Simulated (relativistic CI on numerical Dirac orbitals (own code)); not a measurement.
## Fm³⁺ (5f11) in a crystal field

Calculated by Dirac-Coulomb-Breit CI, orbitals from a KLI potential per configuration, model QED (radiative potential, 1s self-energy scaled to tabulated hydrogen-like ionisation energies), valence Slater integrals scaled by 0.8, one configuration in a parametric crystal field (own radial code).

Field parameters in Wybourne normalisation; cubic f-shell fields have B⁴₄ = √(5/14) B⁴₀ and B⁶₄ = −√(7/2) B⁶₀. The field is a parameter set, without covalency.

S and J are read from ⟨S²⟩ = S(S + 1) and ⟨J²⟩ = J(J + 1) of each level; they are not fictitious spins.

Oh, B40 = -5670, B60 = 1700 cm⁻¹, the lowest 16 levels:

| E (cm⁻¹) | Degeneracy | Irrep | S | J |
| --- | --- | --- | --- | --- |
| 0.0 | 2 | Γ7 | 1.42 | 7.49 |
| 57.0 | 2 | Γ6 | 1.41 | 7.49 |
| 114 | 4 | Γ8 | 1.42 | 7.49 |
| 1364 | 4 | Γ8 | 1.41 | 7.46 |
| 1449 | 4 | Γ8 | 1.41 | 7.46 |
| 8821 | 2 | Γ6 | 0.99 | 4.57 |
| 9376 | 4 | Γ8 | 0.99 | 4.53 |
| 9912 | 4 | Γ8 | 1.02 | 4.59 |
| 10833 | 2 | Γ6 | 1.02 | 5.49 |
| 11012 | 4 | Γ8 | 1.07 | 5.56 |
| 11312 | 2 | Γ7 | 1.12 | 5.68 |
| 11915 | 4 | Γ8 | 1.02 | 5.42 |
| 13245 | 4 | Γ8 | 1.43 | 6.39 |
| 13428 | 2 | Γ7 | 1.40 | 6.34 |
| 13740 | 2 | Γ7 | 1.46 | 6.44 |
| 13761 | 4 | Γ8 | 1.42 | 6.16 |

Principal g values of the ground doublet: 6.76, 6.76, 6.76.

D4h, B20 = 5660, B40 = -3240, B44 = -3390, B60 = -410, B64 = -2290 cm⁻¹, the lowest 10 levels:

```json
{"E (cm⁻¹)": "0.0", "Degeneracy": "2", "Irrep": "Γ6", "S": "1.41", "J": "7.48"}
{"E (cm⁻¹)": "52.6", "Degeneracy": "2", "Irrep": "Γ7", "S": "1.41", "J": "7.48"}
{"E (cm⁻¹)": "240", "Degeneracy": "2", "Irrep": "Γ7", "S": "1.41", "J": "7.48"}
{"E (cm⁻¹)": "568", "Degeneracy": "2", "Irrep": "Γ6", "S": "1.42", "J": "7.48"}
{"E (cm⁻¹)": "1168", "Degeneracy": "2", "Irrep": "Γ6", "S": "1.42", "J": "7.48"}
{"E (cm⁻¹)": "1578", "Degeneracy": "2", "Irrep": "Γ7", "S": "1.42", "J": "7.47"}
{"E (cm⁻¹)": "1650", "Degeneracy": "2", "Irrep": "Γ6", "S": "1.42", "J": "7.48"}
{"E (cm⁻¹)": "1807", "Degeneracy": "2", "Irrep": "Γ7", "S": "1.42", "J": "7.47"}
{"E (cm⁻¹)": "8420", "Degeneracy": "2", "Irrep": "Γ6", "S": "1.02", "J": "4.63"}
{"E (cm⁻¹)": "9034", "Degeneracy": "2", "Irrep": "Γ6", "S": "1.03", "J": "4.74"}
```

Principal g values of the ground doublet: 1.48, 9.29, 9.29.

Oh, B40 = -2080, B60 = -1830 cm⁻¹, the lowest 16 levels:

```tsv
E (cm⁻¹)	Degeneracy	Irrep	S	J
0.0	4	Γ8	1.42	7.49
786	2	Γ6	1.41	7.49
885	4	Γ8	1.42	7.49
1373	4	Γ8	1.41	7.49
1821	2	Γ7	1.41	7.50
9237	4	Γ8	0.98	4.53
9816	4	Γ8	1.01	4.58
9966	2	Γ6	1.03	4.55
11456	4	Γ8	1.03	5.52
11480	2	Γ6	1.02	5.49
11699	2	Γ7	1.05	5.55
11734	4	Γ8	1.04	5.51
13252	2	Γ7	1.45	6.45
13574	4	Γ8	1.42	6.26
13735	4	Γ8	1.42	6.19
13789	2	Γ6	1.47	6.48
```

The next free-ion level lies 8806 cm⁻¹ above the lowest; the field splits the ground level into components whose J stays near 15/2 as long as their spread is small against that gap.

Levels of this model without a field, named by their leading LS term (the scale mimics covalency, so terms lie below those of the real free ion): 4I°_15/2 0, 2G°_9/2 8806, 2H°_11/2 10740, 4I°_13/2 12697, 2P°_3/2 13890, 4I°_9/2 19990, 2D°_5/2 21214, 4G°_11/2 22269 cm⁻¹.
